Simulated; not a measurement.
The americium ion Am+, 94 electrons, occupied as [Hg] 5f7 6p4 7s1 6d2 (not the ground configuration).

Method: Dirac Kohn-Sham, BLYP, spin-unpolarised, spherical densities, finite nucleus; open shells fill j = l - 1/2 first; Fermi nuclear charge, rms radius 5.9048 fm; computed with a radial shooting solver on a logarithmic mesh with Libxc functionals.

Energy parts (hartree):
| part | energy |
|---|---|
| total | -30495.8057 |
| kinetic | 37961.2397 |
| electron-nucleus | -79242.5332 |
| Hartree | 11294.6393 |
| exchange-correlation | -509.1516 |

Orbitals (lengths in bohr, moments of r in powers of bohr):
orbital  occ.  eigenvalue (hartree)      <r^2>   <1/r>      <r>
1s1/2       2             -4597.250  0.0002391   129.8  0.01302
2s1/2       2             -869.5117   0.003502   33.07  0.05379
2p1/2       2             -840.4979   0.002391   33.08  0.04333
2p3/2       4             -675.3000   0.003552   23.66  0.05397
3s1/2       2             -221.9780    0.02267   11.99   0.1402
3p1/2       2             -208.5090    0.02027   11.91   0.1314
3p3/2       4             -170.1269    0.02635   9.417   0.1505
3d3/2       4             -148.6182    0.01969   9.321   0.1295
3d5/2       6             -140.9708    0.02130   8.835   0.1351
4s1/2       2             -57.82673     0.1044   5.146   0.3039
4p1/2       2             -51.64751     0.1036   5.040   0.3015
4p3/2       4             -41.47863     0.1304   4.183   0.3388
4d3/2       4             -31.60222     0.1287   4.007   0.3342
4d5/2       6             -29.75154     0.1370   3.835   0.3452
4f5/2       6             -16.74941     0.1282   3.581   0.3314
4f7/2       8             -16.25390     0.1322   3.517   0.3367
5s1/2       2             -13.24782     0.4398   2.307   0.6271
5p1/2       2             -10.78095     0.4740   2.196   0.6495
5p3/2       4              -8.28019     0.5974   1.873   0.7295
5d3/2       4              -4.65270     0.7445   1.652   0.8096
5d5/2       6              -4.28081     0.7971   1.585   0.8376
5f5/2       6              -0.47104      2.021   1.049    1.280
5f7/2       1              -0.42677      2.168   1.018    1.322
6s1/2       2              -2.21656      2.132  0.9687    1.382
6p1/2       2              -1.49288      2.664  0.8594    1.539
6p3/2       2              -1.08830      3.589  0.7229    1.785
6d3/2       2              -0.32535      8.602  0.4702    2.717
6d5/2       0              -0.29965      9.563  0.4444    2.865
7s1/2       1              -0.37193      14.08  0.3551    3.546
7p1/2       0              -0.23929      21.21  0.2874    4.343
7p3/2       0              -0.19754      27.77  0.2496    4.975

The highest occupied level is 6d3/2 at -8.853 eV. The density falls to 0.001 e/bohr^3 at r = 4.77 bohr. Summed over all electrons, <r^2> = 78.85 bohr^2, which gives a Langevin (diamagnetic) susceptibility term of -62.4 x 10^-6 cm^3/mol. The electron density at the nucleus is 7.885e+06 e/bohr^3.

Run on one thread of a shared host, so times are rough (Arm Neoverse N1): 0.32 s of CPU time, 0.32 s wall, 15 iterations on 2398 mesh points.
